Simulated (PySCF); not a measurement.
C$_{6}$H$_{5}$O, charge -1, singlet, geometry from GFN2-xTB (a state made from the parent by changing its charge) (in this run its highest filled SCF level lies above zero, so its values depend strongly on the basis, on diffuse functions most of all). Base run: SVWN5/STO-3G run with PySCF.

Here is a job for PySCF.
```python
from pyscf import gto, scf, dft

mol = gto.M(
    atom='''
O     2.18772998    0.77056568    0.14399269
C     1.00035485    0.35234655    0.06584167
C    -0.04515596    1.09306027   -0.57422134
C    -1.33445772    0.62980775   -0.65437662
C    -1.69626729   -0.59746192   -0.11164545
C    -0.71393632   -1.35129632    0.51955478
C     0.58051804   -0.90449420    0.60945797
H     0.21270579    2.05532444   -1.00614464
H    -2.09237270    1.23364712   -1.15282369
H    -2.71799632   -0.95733692   -0.17889393
H    -0.98055295   -2.31599781    0.95056891
H     1.33004280   -1.51193511    1.10768575
''',
    basis='sto-3g',
    charge=-1,
    verbose=4,
    symmetry=True,
)

mf = dft.RKS(mol)
mf.xc = 'lda,vwn'
mf.kernel()
mf.analyze()
```

Variants of this job, named by their change:

```json
[
 {"change": "base", "ΔE vs base (eV)": "0.00", "point group used": "C2v", "SCF cycles": "12"},
 {"change": "symmetry = off", "ΔE vs base (eV)": "0.00", "point group used": "C1", "SCF cycles": "12"},
 {"change": "symmetry_subgroup = C2", "ΔE vs base (eV)": "0.00", "point group used": "C2", "SCF cycles": "12"},
 {"change": "irrep_nelec = A1:26 B1:8 B2:16", "ΔE vs base (eV)": "17.94", "point group used": "C2v", "SCF cycles": "13"},
 {"change": "irrep_nelec = A1:26 B1:6 B2:18", "ΔE vs base (eV)": "29.40", "point group used": "C2v", "SCF cycles": "12"},
 {"change": "irrep_nelec = A1:28 A2:2 B1:6 B2:14", "ΔE vs base (eV)": "24.50", "point group used": "C2v", "SCF cycles": "14"},
 {"change": "symmetry_subgroup = Cs", "ΔE vs base (eV)": "0.00", "point group used": "Cs", "SCF cycles": "12"},
 {"change": "irrep_nelec = A1:26 A2:4 B1:4 B2:16", "ΔE vs base (eV)": "9.46", "point group used": "C2v", "SCF cycles": "11"}
]
```
